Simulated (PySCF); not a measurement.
A GIAO shielding run with PySCF 2.14 (density fitting, non-relativistic, gas phase) on Ni(AsH3)2(CO)2, C2H6As2NiO2:

```
$ OMP_NUM_THREADS=1 python probes_run.py task.json out

{"job": {"kind": "nmr", "xc": "PBE0", "basis": {"default": "pcSseg-1", "Ni": "pcSseg-2"}}, "charge": 0, "multiplicity": 1}
Ni    -0.568181     0.028715    -0.393728
As    -0.480576    -0.059936     1.892432
H      0.216499    -1.183852     2.643000
H     -1.760116    -0.137045     2.707217
H      0.138301     1.046751     2.731593
As     1.622624     0.009030    -1.046359
H      2.556821    -1.147261    -0.726371
H      2.618624     1.083877    -0.640632
H      1.976719     0.056059    -2.521787
C     -1.304100     1.552248    -0.903062
O     -1.809316     2.512220    -1.272356
C     -1.332860    -1.441720    -1.007059
O     -1.843809    -2.371206    -1.440668
```

Hardware: 1 thread of an AMD EPYC 9B45, shared host. The job also computes population analyses, field gradients.

Question: How large is the calculation?

Answer: 128 electrons, 253 basis functions and 1382 auxiliary functions.

Question: How long does it take, and how much memory does it need?

Answer: 62 s of wall time, with 27 SCF cycles and 6 response iterations; peak memory 1.5 GiB. Times on a shared host scatter by some tens of per cent.

Question: And these other runs on the same molecule and hardware: GIAO shielding at B3LYP/pcSseg-1 (pcSseg-2 on Ni); GIAO shielding at PBE/pcSseg-1 (pcSseg-2 on Ni); spin–spin coupling at PBE/pcJ-1 (pcSseg-1 on As, pcSseg-1 on Ni)?

Answer: B3LYP/pcSseg-1 (pcSseg-2 on Ni): 253 functions, 40 s; PBE/pcSseg-1 (pcSseg-2 on Ni): 253 functions, 2.2 min; PBE/pcJ-1 (pcSseg-1 on As, pcSseg-1 on Ni): 295 functions, 76 s.
